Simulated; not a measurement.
**Ligand exchange: C2H6Cl2Si + C2H9AsSi → CH6Cl2Si2 + C3H9As**

Species: C2H6Cl2Si `CC[SiH](Cl)Cl`, singlet; C2H9AsSi `CC[AsH][SiH3]`, singlet; CH6Cl2Si2 `[SiH3]C[SiH](Cl)Cl`, singlet; C3H9As `CC[AsH]C`, singlet. The partners trade CH3 for SiH3: C–CH3 and As–SiH3 bonds give way to C–SiH3 and As–CH3.

Shapes, held fixed at every level: PBE0-D4/def2-TZVP. Flexible molecules stand in one conformer, not always the lowest. Programs: an electronic-structure code. Electronic energies: no zero-point or thermal term.

| level | kind | ΔE (kJ/mol) | less CCSD(T)/def2-TZVPP | core time (sum over the molecules) |
| --- | --- | --- | --- | --- |
| r2SCAN-D4/def2-TZVPP | meta-GGA | +4.2 | +5.2 | 89 s |
| BHLYP-D4/def2-TZVPP | global hybrid | +2.7 | +3.7 | 74 s |
| PBE0-D4/def2-TZVPP | global hybrid | +8.4 | +9.4 | 71 s |
| r2SCAN0-D4/def2-TZVPP | global hybrid | +4.6 | +5.6 | 1.9 min |
| MP2/def2-SVP | perturbation theory | +10.9 | +11.9 | – |
| CCSD/def2-SVP | coupled cluster or CI | +13.8 | +14.8 | – |
| CCSD(T)/def2-TZVPP | coupled cluster or CI | -1.0 | 0.0 | 27 min |

The highest level, CCSD(T)/def2-TZVPP, gives ΔE = -1.0 kJ/mol; the levels span -1.0 to +13.8. That is about zero within the method's error. They disagree on the sign: 6 of 7 are positive. The column of differences is taken from that level and isn't an error. No measured value is set beside it here. Relativity is left out for As. Outer-core shells of As are correlated, in sets that cover them unevenly. CCSD(T)/def2-TZVPP lies outside the range of all other levels here, so it shouldn't be taken on trust. Core time is wall time times threads, on shared x86 and Arm servers, and rough.

Run times: 27 timed runs behind this (inputs of 11 to 13 atoms) needed 3.4 s to 4.6 min of wall time each (median 8.5 s), on 2 to 4 threads of various Arm Neoverse and Intel Xeon processors (where recorded), plus one NVIDIA H100 GPU for one of the runs. Some hosts and some GPUs were shared, so the times are rough. The program was a development build.
